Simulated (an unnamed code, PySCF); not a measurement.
1,2,2-trisilylethylsilane (C₂H₁₄Si₄), SMILES [SiH3]C([SiH3])C([SiH3])[SiH3].

The structure is a stationary point at ωB97X-D3(BJ)/def2-SVP. Other conformers were not sampled.

Vertical ionisation energy (IE) and electron affinity (EA) in eV. Rows of orbital energies are one-electron estimates. Where ΔSCF, EOM or ADC give a negative EA the extra electron is unbound and the value depends on the basis.

```tsv
level	IE	EA
−ε(HOMO), −ε(LUMO), M06-2X/def2-TZVP (PySCF)	___	___
−ε(HOMO), −ε(LUMO), PBE/def2-TZVP (PySCF)	6.89	1.00
ΔSCF, PBE0/def2-SVPD (unnamed code), final states of multiplicity 2 and 2	9.64	-1.06
ΔSCF, PBE/def2-SVPD (unnamed code), final states of multiplicity 2 and 2	9.29	-0.80
```

Question: Some entries are withheld; supply them. (An estimate is asked for; the answer gives what the named calculation found.)

Answer: 
- −ε(HOMO), −ε(LUMO), M06-2X/def2-TZVP (PySCF), IE: 9.04
- −ε(HOMO), −ε(LUMO), M06-2X/def2-TZVP (PySCF), EA: -0.56

Question: What vertical singlet–triplet gap does ΔSCF give with PBE0/def2-SVPD (unnamed code) and with PBE/def2-SVPD (unnamed code)? (An estimate is asked for; the answer gives what the named calculation found.)

Answer: 6.52 and 5.93 eV (triplet above singlet where positive).
